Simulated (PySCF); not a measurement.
Method: PySCF with B3LYP-D3(BJ)/def2-TZVP // B3LYP-D3(BJ)/def2-SVP. Isolated molecules, 0 K electronic values unless said otherwise. One relaxed conformer stands for a flexible species; it need not be the lowest. B3LYP has the VWN-RPA correlation part, as in Gaussian. Delta-SCF ions had no search for a lower state. 

Reference species (SMILES): `c1(B)sc(cc1)F` (neutral, multiplicity 1).

```
Quantity                                   Value
--------------------------------------  --------
LUMO                                    -2.31 eV
vertical ionisation energy (Delta-SCF)   9.18 eV
HOMO                                    -7.10 eV
```

Changed species: `Bc1cscc1F`.

Question: What does the change do to the LUMO, vertical ionisation energy (Delta-SCF) and HOMO?

Answer: the LUMO goes up by 0.03 eV, to -2.28 eV; the vertical ionisation energy (Delta-SCF) is nearly the same; the HOMO increases by 0.09 eV, to -7.01 eV.
